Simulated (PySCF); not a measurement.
Work out the structure from these simulated measurements.

Formula: CH3BCl2.

* UV, strongest line: among the 10 lowest singlet transitions: S7 at 8.63 eV (144 nm, f = 0.154) [TDDFT wB97X-D/def2-SVPD]
* 13C NMR: chemical shifts (computed TMS as zero) by class: 15.9 (1 C) ppm [GIAO PBE0/pcSseg-1]
* Dipole: 1.55 D [wB97X-D/def2-SVPD]
* Valence photoelectron: vertical ionisation energy: 11.55 eV [ΔSCF wB97X-D/def2-SVPD]
* NMR, other nuclei: isotropic shieldings of nuclei other than C and H, by class: 35 (1 B), 658 (2 Cl) ppm [GIAO PBE0/pcSseg-1]
* Triplet: lowest triplet excitation (Tamm–Dancoff): 6.00 eV [TDA wB97X-D/def2-SVPD]
* Rotational structure: rotational constants A, B, C: 6.005, 3.146, 2.091 GHz [PBE0-D3(BJ)/def2-SVP]
* UV, first state: lowest singlet excitation: 6.23 eV (199 nm, f = 0.000) [TDDFT wB97X-D/def2-SVPD]

Gas-phase values; electronic properties from PySCF, density fitting. Levels stand in brackets. Geometry: PBE0-D3(BJ)/def2-SVP; no solvent, vibrations or thermal averaging. NMR classes are plain means over equivalent atoms (diastereotopic ones count apart unless rotation or inversion swaps them), as if these changed places fast.

**Question.** Propose a structure and show how it fits.

**Answer.** Numbering: `[CH3:1][B:2]([Cl:3])[Cl:4]`. The one carbon: sp3 carbon bound to boron [C1] (15.9 ppm). The other shieldings belong to: 35 ppm, three-coordinate boron [B2]; 658 ppm, chlorine bonded to B [Cl3/Cl4]. The first electron is taken from the HOMO, whose largest Löwdin shares are 0.49 on a chlorine bonded to B and 0.44 on a chlorine bonded to B. By its constants the optimised geometry is an asymmetric top. Structure: dichloromethylborane (`CB(Cl)Cl`). The assignments are read from this structure; whether some other isomer fits the data as well wasn't checked.

Wall times with 7 atoms in the input: PBE0/pcSseg-1 NMR shielding, 4.1 s; PBE0-D3(BJ)/def2-SVP geometry optimisation, 6.7 s; TDDFT wB97X-D/def2-SVPD, 22 s. They ran on one thread (processor not recorded). Each time covers all that its run computed.
